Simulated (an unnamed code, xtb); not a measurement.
One start relaxed at several levels (xtb for GFN2-xTB, else the unnamed code in def2-TZVP; correlated levels with the program's default frozen cores; the unnamed code runs restricted): CH4Cl2Si, drawn as [SiH3]C(Cl)Cl.

```xyz
8

Cl     1.3419     1.5687    -0.8487
Si     0.1219    -0.7445     0.5729
Cl    -1.4616     1.6838    -0.1025
C     -0.1524     0.6223    -0.6687
H      1.2039    -1.6224     0.1031
H      0.4916    -0.1621     1.8716
H     -1.1141    -1.5272     0.7201
H     -0.4311     0.1813    -1.6476
```
Charge 0, spin multiplicity 1.

MP2 started from a stationary point reached with PBE0/def2-TZVP. Bonds are judged by distance (1.2 times the sum of covalent radii, 1.32 for bridging hydrogen, 1.5 where pieces are held stiffly; atoms across a flat four-ring of two O, N, S or halogen bridges, and doubly bridged s-block atoms, are not joined).

| level | first stationary point | lowering from it (kcal/mol) | final structure | point group | C–Cl bonds (Å) | C–Si bonds (Å) | C–H bonds (Å) | lowest mode (cm⁻¹) | rough cost (core-s, shared machine) |
|---|---|---|---|---|---|---|---|---|---|
| GFN2-xTB | minimum | 0.0 | same bonds | Cs | 1.778 | 1.927 | 1.089 | 122 | - |
| PBE | minimum | 0.0 | same bonds | Cs | 1.796 | 1.909 | 1.096 | 141 | 80 |
| PBE0 | minimum | 0.0 | same bonds | Cs | 1.777 | 1.898 | 1.088 | 146 | 200 |
| MP2 | minimum | 0.0 | same bonds | Cs | 1.780 | 1.901 | 1.089 | 156 | 400 (from a pre-relaxed start) |

GFN2-xTB: Another start of this set ends 60.1 kcal/mol lower at this level (C[SiH](Cl)Cl; Cs).
PBE: Another start of this set ends 81.5 kcal/mol lower at this level (C[SiH](Cl)Cl; Cs).
PBE0: Another start of this set ends 84.6 kcal/mol lower at this level (C[SiH](Cl)Cl; Cs).
MP2: Another start of this set ends 86.5 kcal/mol lower at this level (C[SiH](Cl)Cl; Cs).
